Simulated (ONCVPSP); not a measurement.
# LDA (Perdew-Wang 92) ONCV dataset for Yb (Z = 70), scalar-relativistic all-electron reference.

ytterbium (Yb), optimised norm-conserving Vanderbilt (ONCV), made with ONCVPSP 4.0.1 (LDA (Perdew-Wang 92), scalar-relativistic). Core [Kr] 4d10, reference 4f14 5s2 5p6 5d1 6s1. Waves: 5s+6s: rc 2.05 bohr, ncon 4, nbas 7, qcut 5 1/bohr, 2 projectors; 5p: rc 1.40 bohr, ncon 3, nbas 7, qcut 5.3 1/bohr, 2 projectors, debl 2 Ha; 5d: rc 3.80 bohr, ncon 4, nbas 9, qcut 4.9 1/bohr, 2 projectors, debl 1.3 Ha; 4f: rc 1.00 bohr, ncon 4, nbas 9, qcut 15.3 1/bohr, 2 projectors, debl 1.1 Ha. Local part: polynomial inside 0.70 bohr (lpopt 4, dvloc0 3 Ha). Core correction: polynomial model core, fcfact 0.35.

All-electron outer shells of the reference configuration (LDA (PZ), scalar-relativistic, ld1.x):

```
shell  level (eV)  outermost node (bohr)  outermost maximum (bohr)
   4d     -177.47                   0.24                      0.49
   5s      -54.70                   0.58                      1.07
   5p      -27.23                   0.62                      1.24
   6s       -4.12                   1.47                      3.24
   4f       -2.92                      –                      0.49
   5d       -0.82                   0.70                      2.20
```

Task: Is a potential produced?

Result: No. ONCVPSP 4.0.1 stopped with "sratom123: lschfb convergence ERROR n,l,iter= 4 3 2": the all-electron bound-state solver failed for one shell.

Time and hardware: the ONCVPSP run behind this lasted 0.03 s of wall time on one thread (processor not recorded).
